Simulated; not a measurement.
`CCB(Cl)Cl` + H₂Se → `ClB(Cl)[SeH]` + `CC` at 500 K and 1 bar (ligand exchange at a B–C bond).

Isolated molecules relaxed with PBE0-D4/def2-TZVP; ΔE leaves out vibrations. CCSD(T)/CBS is the MP2 limit (def2-TZVPP, def2-QZVPP) plus CCSD(T) − MP2 in def2-TZVPP, frozen cores. This one scheme is used for every species. For Se outer-core shells are correlated without core-valence functions, which leaves a few kJ/mol of doubt a bond. Scalar relativity is left out up to krypton. One conformer a species, not always the lowest.

```tsv
species	CCSD(T)/CBS energy (Eh)	H − E (kJ/mol)	S (J/(mol·K))
`CCB(Cl)Cl`	-1023.56139	231.3	403.6
H₂Se	-2401.89790	53.1	237.8
`ClB(Cl)[SeH]`	-3345.76079	72.1	365.9
`CC`	-79.71954	220.5	259.9
```

H − E and S are ideal-gas, rigid-rotor, harmonic terms from PBE0-D4/def2-TZVP, for one conformer and one mirror image of each species. 1 Eh = 2625.50 kJ/mol, R = 8.31446 J/(mol·K).

Q: By hand: ΔE, ΔH, ΔS and ΔG.

A: ΔE = (-3345.76079) + (-79.71954) − (-1023.56139) − (-2401.89790) = -0.02104 Eh = -55.2 kJ/mol. Δ(H − E) = 72.1 + 220.5 − 231.3 − 53.1 = 8.2, so ΔH = -47.0 kJ/mol. ΔS = 365.9 + 259.9 − 403.6 − 237.8 = -15.6 J/(mol·K). ΔG = -47.0 − 500 × (-15.6)/1000 = -39.2 kJ/mol.

Q: By hand: the equilibrium constant, and the temperature at which ΔG would vanish if ΔH and ΔS stayed fixed.

A: log₁₀ K = −ΔG/(RT ln 10) = 4.1. ΔG = 0 at ΔH/ΔS = 3013 K, far beyond where these terms or the molecules hold.

ΔH outweighs TΔS. A doubt of 5 kJ/mol in ΔE shifts log₁₀ K by 0.5 here. Other conformers and mirror images would add mixing entropy, several J/(mol·K) or more a flexible species. Modes under 60 cm⁻¹, often nearly free rotors, make the harmonic entropy too high. These are equilibria of isolated gas molecules and say nothing of rates. Largest T1 diagnostic: 0.011 (customary marks: 0.02 for closed shells, 0.045 for open ones).

Wall times of runs on species here (3 to 10 atoms): PBE0-D4/def2-TZVPP single point (4 runs), 0.56 to 3.5 s each on 2 to 4 threads; PBE0-D4/def2-TZVP relaxation (4 runs), 2.7 to 32 s each on 2 to 4 threads; MP2/def2-QZVPP single point, 17 s on 2 threads; PBE0-D4/def2-TZVP vibrational analysis (4 runs), 4.5 s to 2.4 min each on 2 to 4 threads. They ran on AMD EPYC 7R13 or Arm Neoverse V1 (where recorded). Some hosts were shared, and the program was a development build.
